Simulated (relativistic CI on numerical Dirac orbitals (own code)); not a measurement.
# One change at a time: Lr XLVII

Base calculation: Dirac-Coulomb-Breit CI, orbitals from a KLI potential per configuration, QED by a radiative potential, unscaled Slater integrals.

Configurations in the expansion (outside the closed core [Ar] 3d10): 4s²4p⁶4d¹⁰4f¹¹, 4s²4p⁶4d⁹4f¹², 4s²4p⁶4d¹⁰4f¹⁰5s, 4s²4p⁶4d⁸4f¹³, 4s²4p⁶4d¹⁰4f⁹5s², 4s²4p⁶4d¹⁰4f¹⁰5p, 4s²4p⁵4d¹⁰4f¹², 4s²4p⁶4d¹⁰4f¹⁰5d, 4s²4p⁴4d¹⁰4f¹³, 4s4p⁶4d¹⁰4f¹², 4s²4p⁵4d⁹4f¹³, 4p⁶4d¹⁰4f¹³, 4s4p⁶4d⁹4f¹³, 4s4p⁵4d¹⁰4f¹³, 4s4p⁶4d¹⁰4f¹¹5s, 4p⁶4d¹⁰4f¹²5s. Levels of other configurations are missing.

The lowest level and the first level of each name with at least 55 % of one term (blank where a level has no safe partner in the second run):

```csv
Level,Base (eV),Shift (eV)
4s²4p⁶4d¹⁰4f¹¹ ⁴I°15/2,0.000,0.000
4s²4p⁶4d¹⁰4f¹¹ ²D°5/2,15.035,+0.026
4s²4p⁶4d¹⁰4f¹¹ ⁴I°13/2,22.299,-0.041
4s²4p⁶4d¹⁰4f¹¹ ⁴F°7/2,29.060,-0.028
4s²4p⁶4d¹⁰4f¹¹ ²K°15/2,30.077,-0.027
4s²4p⁶4d¹⁰4f¹¹ ⁴G°9/2,32.314,-0.024
4s²4p⁶4d¹⁰4f¹¹ ²P°1/2,34.645,-0.018
4s²4p⁶4d¹⁰4f¹¹ ²I°13/2,35.565,-0.020
4s²4p⁶4d¹⁰4f¹¹ ²L°17/2,37.564,-0.017
4s²4p⁶4d¹⁰4f¹¹ ⁴D°7/2,38.049,-0.016
4s²4p⁶4d¹⁰4f¹¹ ⁴I°11/2,47.467,-0.076
4s²4p⁶4d¹⁰4f¹¹ ²G°7/2,48.533,-0.003
4s²4p⁶4d¹⁰4f¹¹ ²K°13/2,55.967,-0.063
4s²4p⁶4d¹⁰4f¹¹ ²F°5/2,59.009,+0.004
4s²4p⁶4d¹⁰4f¹¹ ²L°15/2,59.750,-0.058
4s²4p⁶4d¹⁰4f¹¹ ⁴D°1/2,61.424,-0.054
4s²4p⁶4d¹⁰4f¹⁰5s ⁶I15/2,385.232,-0.073
```

At this charge energies of transitions that change n are usually good to better than 1 %, and those within a shell (Δn = 0) to a few per cent.

**Question.** One thing was changed in a second run, which moved the levels as shown. Which?
A. only the first 3 configurations
B. one mean potential for all configurations
C. QED terms removed
D. Breit term removed
E. configuration mixing switched off

**Answer.** B. One mean potential for all configurations. One potential for all configurations removes the relaxation of the orbitals, which moves whole configurations and changes the integrals a little.

LS names give the leading component of a level, which can be under half, so a name can repeat, a term be missing and a line seem to break the LS rules.

Cost: of two timed runs behind this, the shorter took 1.3 s of wall time and the longer 1.8 s, on one thread (processor not recorded).
